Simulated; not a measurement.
All-electron atom: Ir I in [Xe] 4f14 5d6.5 6s2 6p0.5 (fractional occupations, a model configuration).

Method: scalar-relativistic Kohn-Sham, SCAN, spin-unpolarised, spherical densities, finite nucleus; meta-GGA in the generalised Kohn-Sham scheme; Fermi nuclear charge, rms radius 5.4032 fm; computed with a radial shooting solver on a logarithmic mesh with Libxc functionals.

Energy parts (Ry):
total: -35653.3393
kinetic: 39623.6435
electron-nucleus: -88443.9517
Hartree: 13861.5492
exchange-correlation: -694.5803

Orbitals (lengths in bohr, moments of r in powers of bohr; <r^-3> diverges for s and p1/2):
orbital,occ.,eigenvalue (Ry),<r^-3>
1s,2,-5600.479,-
2s,2,-981.9238,-
2p,6,-852.9057,23050
3s,2,-230.7174,-
3p,6,-192.7642,5226
3d,10,-150.8876,656.6
4s,2,-49.80801,-
4p,6,-37.30336,1236
4d,10,-21.88506,135.2
5s,2,-7.48742,-
4f,14,-4.82016,24.98
5p,6,-4.25516,197.7
5d,6.5,-0.66964,11.06
6s,2,-0.59177,-
6p,0.5,-0.12782,12.02

The highest occupied level is 6p at -1.739 eV. The electron density at the nucleus is 1.948e+06 e/bohr^3 (large components only). The density falls to 0.001 e/bohr^3 at r = 4.62 bohr.

The run behind this needed 0.12 s (wall time) on one thread (processor not recorded).
